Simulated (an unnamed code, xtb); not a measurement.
Ranking isomers of CHS2Sn

4 gas-phase structures of CHS2Sn, found in a search over its isomers (lower ones may exist). Each was relaxed with GFN2-xTB; where two conformers were screened, the lower at r2SCAN-D4/def2-SVP//GFN2-xTB is listed:

A. a doublet given by its coordinates
B. a doublet given by its coordinates
C. `S=[CH][Sn]=[S]`, a doublet
D. `[S]1[CH]2[S][Sn]12`, a doublet

A (Å):

```xyz
5

C     0.4678    1.1574    2.5313
S     2.1633    1.1863    2.3537
S    -0.5076    1.4338    1.1611
Sn    1.6675    1.6649   -0.0489
H     0.0230    0.9694    3.4893
```

Close contacts (Å): C1–S2 1.70, C1–S3 1.70, S2–Sn4 2.50, S3–Sn4 2.50, C1–H5 1.07.

B (Å):

```xyz
5

C     1.2323    1.0813    2.0600
S     1.3070    2.7758    1.5925
S     0.1774    0.0109    1.1453
Sn   -0.9494    1.9472    2.2185
H     2.0618    0.6560    2.5944
```

Close contacts (Å): C1–S2 1.76, C1–S3 1.76, C1–Sn4 2.35, S2–Sn4 2.48, S3–Sn4 2.48, C1–H5 1.07.

Task: Estimate their order in r2SCAN-D4/def2-SVP//GFN2-xTB energy at these geometries, lowest first.

Result: Calculated order at r2SCAN-D4/def2-SVP//GFN2-xTB: A (0.0), B (17.8), D (34.2), C (40.2) kcal/mol.

Energies above the lowest of each column, in kcal/mol; the last columns are at r2SCAN-D4/def2-SVP geometries and were run for some of them only (a dash: not run or not comparable):

```
structure  GFN2-xTB  HF/STO-3G  r2SCAN-D4/def2-SVP//GFN2-xTB  r2SCAN-D4/def2-SVP  CCSD(T)/def2-SVP + ΔMP2/def2-TZVPP
        A       0.0        0.0                           0.0                 0.0                                 0.0
        B       9.0       15.1                          17.8                16.3                                10.5
        D      24.0       39.0                          34.2                   –                                   –
        C      26.3       38.4                          40.2                   –                                   –
```

Every level run on A puts it lowest or level with the lowest. Some further structures that were screened fall inside this span and aren't listed. Flexible structures stand in one conformer each, not always the lowest. Frequencies (r2SCAN-D4/def2-SVP) were run for A, B alone. The ΔMP2 step shifts differences by up to 6.0 kcal/mol, which makes them less sure. Open shells are spin-unrestricted, some with notable spin contamination. Atoms past krypton carry core potentials in the def2 sets, without spin–orbit terms. ΔMP2 is the change of the MP2 energy from the smaller to the larger basis.

Over these structures GFN2-xTB departs from r2SCAN-D4/def2-SVP//GFN2-xTB by 4.1 kcal/mol on average once a common shift is removed. The r2SCAN-D4/def2-SVP//GFN2-xTB energy: about 12 s on a shared host (unnamed code, xtb 6.7.1).

Hardware for the timed run behind this: one thread of AMD EPYC (Zen 3). The machine was shared with other jobs. The unnamed code was a development build.
